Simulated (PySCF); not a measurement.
Spin states and ions at one geometry of [OsO2(CN)2]2+

PySCF 2.14.0, RKS B3LYP, Os def2-SVP with ECP60, O def2-SVP, C def2-SVP, N def2-SVP; non-relativistic Hamiltonian with scalar-relativistic core potentials where named; density fitting; no spin-orbit coupling; singlets restricted, open shells unrestricted. The geometry is relaxed for charge +2, singlet, vacuum (a saddle point, kept by symmetry):

```xyz
7

Os    0.3849    1.1946    0.0000
O     2.0173    1.4691    0.0000
O    -0.4466    2.6260    0.0000
C    -0.9713   -1.6862    0.0000
N    -0.4671   -0.6223    0.0000
C    -1.5558   -2.9141    0.0000
N    -2.0621   -3.9743    0.0000
```

Energies count from the relaxed state; an electron taken off or put on is at rest in vacuum. Charges and spins are Mulliken's.

```json
{"state": "charge +2, singlet, vacuum", "energy (eV)": "0.00", "spin squared": "0.00", "charge on Os1 (e)": "1.43", "spin on Os1 (e)": "0.00", "dipole about the centre of mass (D)": "9.20"}
{"state": "charge +3, doublet, vacuum", "energy (eV)": "22.24", "spin squared": "1.14", "charge on Os1 (e)": "1.72", "spin on Os1 (e)": "1.11", "dipole about the centre of mass (D)": "14.40"}
{"state": "charge +1, doublet, vacuum", "energy (eV)": "-15.61", "spin squared": "0.76", "charge on Os1 (e)": "1.08", "spin on Os1 (e)": "0.56", "dipole about the centre of mass (D)": "6.73"}
```

Question: What does the state charge +2, triplet, vacuum give?

Answer: energy (eV) 0.05, spin squared 2.01, charge on Os1 (e) 1.53, spin on Os1 (e) 1.41, dipole about the centre of mass (D) 7.61.

With an electron taken off (doublet) the charges change, summed by element, by Os +0.30 e, O +0.26 e, C +0.23 e, N +0.21 e. The vertical ionisation energy is 22.24 eV, against −ε(HOMO) = 20.23 eV of the relaxed state. The level lies 2.0 eV too high, as is usual for semilocal functionals and global hybrids, which keep a self-interaction error.

With an electron put on (doublet) the charges change, summed by element, by Os -0.35 e, O -0.36 e, C -0.21 e, N -0.08 e. The vertical electron affinity is 15.61 eV, against −ε(LUMO) = 17.87 eV of the relaxed state.

Open shells may have lower solutions than those found. Hard to converge, so the more doubtful: charge +3, doublet, vacuum. Spin squared well over S(S+1) tells of spin contamination.

On relaxing from the template, bonds within or between ligands changed, so the formula names the start rather than the bonding at the end.

Timing: 5 timed runs behind this (inputs of 7 atoms) took 4.3 s to 2.5 min of wall time each (median 17 s), on 2 threads of Arm Neoverse V2. The hosts were shared with other jobs, which can slow a run.
